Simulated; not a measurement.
Reactions of C$_{4}$H$_{9}$Cl$_{2}$GaO (`CC(C)(C)[O][Ga]([Cl])[Cl]`).

Computed with an electronic-structure code on PBE0-D4/def2-TZVP structures; ΔE is electronic, products minus reactants. CCSD(T)/CBS is the MP2 limit (def2-TZVPP, def2-QZVPP) plus CCSD(T) − MP2 in def2-TZVPP, frozen cores. This one scheme is used for every species, atoms too. Functionals use def2-TZVPP. Open shells (•) are unrestricted, without spin–orbit coupling. Spin–orbit coupling would lower the free atoms: a little for C, Cl, O; clearly for Ga. Elements past krypton have def2 core potentials. Bonds to Br, Ga, Ge, Nb are less sure, by a few kJ/mol each and by 10 to 20 or more in all where they break to atoms, as the def2 sets lack core-valence functions. Scalar relativity is left out up to krypton. One conformer a species, not always the lowest.

```
                                                                                                                         reaction  CCSD(T)/CBS(def2) (eV)
                                                                 `CC(C)(C)[O][Ga]([Cl])[Cl]` + H₂ → `[Cl][GaH][Cl]` + `CC(C)(C)O`                       ?
                          `CC(C)(C)[O][Ga]([Cl])[Cl]` + `CC(C)(C)[O][Ge][F]` → `[F][Ga]([Cl])[Cl]` + `CC(C)(C)[O][Ge][O]C(C)(C)C`                    0.35
                                                                 `CC(C)(C)[O][Ga]([Cl])[Cl]` → `C[C](C)C`• + `[O][Ga]([Cl])[Cl]`•                    4.55
                                                                     `CC(C)(C)[O][Ga]([Cl])[Cl]` → 4 C• + 2 Cl• + Ga• + 9 H• + O•                   67.32
`CC(C)(C)[O][Ga]([Cl])[Cl]` + `C[O][Ge]([CH3])([CH3])[O][SiH3]` → `[SiH3][O][Ga]([Cl])[Cl]` + `C[O][Ge]([CH3])([CH3])[O]C(C)(C)C`                    0.17
                                                           `CC(C)(C)[O][Ga]([Cl])[Cl]` + HBr → `[Cl][Ga]([Cl])[Br]` + `CC(C)(C)O`                       ?
                                        `CC(C)(C)[O][Ga]([Cl])[Cl]` + `C[Si](C)(C)C` → `C[Si](C)(C)[Ga]([Cl])[Cl]` + `COC(C)(C)C`                    1.17
            `CC(C)(C)[O][Ga]([Cl])[Cl]` + `[CH3][Nb](=[NH])([F])[Cl]` → `CC(C)(C)[N]=[Nb]([CH3])([F])[Cl]` + `[OH][Ga]([Cl])[Cl]`                   -0.47
                                                            `CC(C)(C)[O][Ga]([Cl])[Cl]` + H–F → `[F][Ga]([Cl])[Cl]` + `CC(C)(C)O`                   -0.10
                                                `CC(C)(C)[O][Ga]([Cl])[Cl]` + `CC(F)CF` → `CC(C)(C)[O][Ga]([F])[Cl]` + `CC(Cl)CF`                       ?
```

Q: Fill in the missing values. (An estimate is asked.)

A: Computed: `CC(C)(C)[O][Ga]([Cl])[Cl]` + H₂ → `[Cl][GaH][Cl]` + `CC(C)(C)O`: +0.37 eV; `CC(C)(C)[O][Ga]([Cl])[Cl]` + HBr → `[Cl][Ga]([Cl])[Br]` + `CC(C)(C)O`: -0.64 eV; `CC(C)(C)[O][Ga]([Cl])[Cl]` + `CC(F)CF` → `CC(C)(C)[O][Ga]([F])[Cl]` + `CC(Cl)CF`: +0.13 eV.

Largest T1 diagnostic: 0.020, for `[CH3][Nb](=[NH])([F])[Cl]`.

Wall times of runs on species here (2 to 29 atoms): CCSD(T)/def2-QZVPP single point (4 runs), 0.15 to 6.5 s each on 2 threads, plus one NVIDIA H100 GPU for one of the runs; MP2/def2-QZVPP single point (20 runs), 6 to 56 s each on 2 to 11 threads, plus one NVIDIA H100 GPU for 10 of the runs; PBE0-D4/def2-TZVP relaxation (24 runs), 0.15 to 65 s each on 2 to 11 threads, plus one NVIDIA H100 GPU for 10 of the runs; PBE0-D4/def2-TZVP vibrational analysis (15 runs), 0.15 s to 3.9 min each on 2 to 4 threads, plus one NVIDIA H100 GPU for 2 of the runs. They ran on various AMD EPYC, Arm Neoverse and Intel Xeon processors (where recorded). Some hosts and some GPUs were shared, so the times are rough. The program was a development build.
